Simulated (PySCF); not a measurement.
Compound: C6H8O2Si.
SMILES: `C#CCC(=O)O[SiH2]C=C`

Method used: PySCF, TDDFT PBE0/def2-SVPD, vertical, gas phase, core orbitals frozen in the response. Isolated species at its GFN2-xTB geometry (one conformer only). Torsions of this conformer, `[CH:1]#[C:2][CH2:3][C:4](=[O:5])[O:6][SiH2:7][CH:8]=[CH2:9]`: C2–C3–C4–O5 -99°, C3–C4–O6–Si7 -177°, C4–O6–Si7–C8 -66°, O6–Si7–C8–C9 -157°.

Computed states:

```tsv
state	E (eV)	f
S1	5.63	0.015
S2	6.25	0.0027
S3	6.41	0.0040
S4	6.58	0.0024
S5	6.65	0.017
S6	6.85	0.0014
```

Each state is given a Gaussian of 0.5 eV full width at half maximum, with ε(max) = 2.175×10⁸ f / Δν̃ (Δν̃ the width in cm⁻¹). The width is an assumption, not a result. The curve ends short of the highest state used, and states not computed would add to its high-energy end.

Question: Give the broadened spectrum and its maxima.

Answer: 
```csv
E (eV),ε (L mol⁻¹ cm⁻¹)
4.88,2
4.92,3
4.96,6
5.00,10
5.03,16
5.07,26
5.11,42
5.15,65
5.19,97
5.23,141
5.27,197
5.31,266
5.35,346
5.39,435
5.43,528
5.47,618
5.50,680
5.54,748
5.58,795
5.62,815
5.66,808
5.70,773
5.74,717
5.78,644
5.82,563
5.86,482
5.90,408
5.94,347
5.97,313
6.01,285
6.05,277
6.09,289
6.13,320
6.17,369
6.21,433
6.25,511
```

Maxima: 220 nm (5.63 eV), ε about 820, made up of S1 (100%) (ε in L mol⁻¹ cm⁻¹; maxima over ε = 5, shares over 10%). At its high-energy end, 6.25 eV, the curve is still rising (ε about 510, from S2, S3 and S5).

Question: Coming from long wavelengths, where does ε first pass 100 L mol⁻¹ cm⁻¹?

Answer: At about 239 nm (5.19 eV), 0.43 eV below S1.

Question: Does any computed singlet lie in the visible range?

Answer: No computed singlet lies in the visible range (380 to 750 nm); the lowest, at 220 nm, stands 2.36 eV above its violet end (3.26 eV).

Question: What would ε be at 5.63 eV, the highest of these maxima, with half the width (0.25 eV)?

Answer: About 1630 L mol⁻¹ cm⁻¹ against 816, a factor of about 1.99; a lone state at its own centre would give exactly 2.

Time and hardware: the TDDFT PBE0/def2-SVPD run behind this (17 atoms in its input) took 2 min (wall time) on one thread (processor not recorded).
